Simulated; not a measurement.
Values are calculated unless marked as measured or tabulated.
Species: the nickel ion Ni2+. Configuration: [Ar] 3d6 4f2 (not the ground configuration). Code: a radial shooting solver on a logarithmic mesh with Libxc functionals. Model: non-relativistic Kohn-Sham, exchange-only B88, spin-polarised, spherical densities, point nucleus; open shells are filled with parallel spins first.

Normalised radial functions P(r) = r R(r), r in bohr:

```
   r/bohr * 4s down, o 4f up (the largest magnitude, 0.808, reaches the edge; | marks zero, & curves that meet)
 0.002389                             o*
 0.003186                             o*
 0.004249                             o *
 0.005667                             o *
 0.007559                             o  *
  0.01008                             o  *
  0.01345                             o   *
  0.01779                             o   *
  0.02373                             o    *
  0.03165                             o    *
  0.04221                             o   *
   0.0563                             o *
  0.07509                            *o
   0.1002                         *   o
   0.1336                      *      o
   0.1782                     *       o
   0.2376                        *    o
    0.317                             o *
   0.4227                             o         *
   0.5638                             |o            *
    0.752                             |o      *
    1.003                       *     | o
    1.338         *                   |   o
     1.77  *                          |     o
    2.361      *                      |         o
    3.149                 *           |              o
      4.2                         *   |                o
    5.601                            *|             o
    7.471                             *       o
    9.964                             *  o
    13.29                             &
```

4s down (empty): eigenvalue -31.509 eV, 3 radial nodes at r = 0.0715, 0.295, 0.897 bohr, <r> = 2.03 bohr, 90 % of the charge inside 2.95 bohr. 4f up: eigenvalue -7.455 eV, 0 radial nodes, <r> = 4.77 bohr, 90 % of the charge inside 6.97 bohr.

Time and hardware: the run behind this took 0.19 s of wall time on one thread (processor not recorded).
